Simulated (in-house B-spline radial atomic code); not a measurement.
Inner levels of radon as electrons are removed. A shift is the extra binding of the orbital against the neutral atom ([Xe] 4f14 5d10 6s2 6p6). The density at the nucleus is averaged over the nuclear charge. Computed with a radial B-spline atomic code at the basis-set limit: Dirac-Hartree-Fock, jj configuration that fills j = l - 1/2 first, finite nuclei.

A number in brackets counts the electrons of a j subshell.

| ion | configuration | shift of 6s1/2 (eV) | shift of 3d3/2 (eV) | shift of 4s1/2 (eV) | radius of 6s1/2 (bohr) | radius of 3d3/2 (bohr) | radius of 4s1/2 (bohr) | Σ<r²> (bohr²) | change of density at nucleus (bohr⁻³) |
| --- | --- | --- | --- | --- | --- | --- | --- | --- | --- |
| Rn | [Xe] 4f14 5d10 6s2 6p6 | 0 | 0 | 0 | 1.9206 | 0.14763 | 0.35625 | 76.494 | - |
| Rn+ | [Xe] 4f14 5d10 6s2 6p1/2(2) 6p3/2(3) | 8.3188 | 9.24 | 9.227 | 1.8829 | 0.14763 | 0.35625 | 64.874 | 50.69 |
| Rn2+ | [Xe] 4f14 5d10 6s2 6p1/2(2) 6p3/2(2) | 17.368 | 19.586 | 19.545 | 1.845 | 0.14763 | 0.35625 | 55.727 | 110.59 |
| Rn3+ | [Xe] 4f14 5d10 6s2 6p1/2(2) 6p3/2(1) | 27.012 | 30.876 | 30.788 | 1.8081 | 0.14763 | 0.35624 | 48.105 | 178.2 |
| Rn4+ | [Xe] 4f14 5d10 6s2 6p1/2(2) | 37.169 | 43.008 | 42.855 | 1.7727 | 0.14763 | 0.35624 | 41.54 | 252.38 |
| Rn5+ | [Xe] 4f14 5d10 6s2 6p1/2(1) | 48.135 | 56.758 | 56.543 | 1.7385 | 0.14763 | 0.35623 | 36.421 | 285 |

Time and hardware: 6 timed runs behind this needed 1.1 to 1.9 s of wall time each (median 1.4 s), on one thread (processor not recorded).
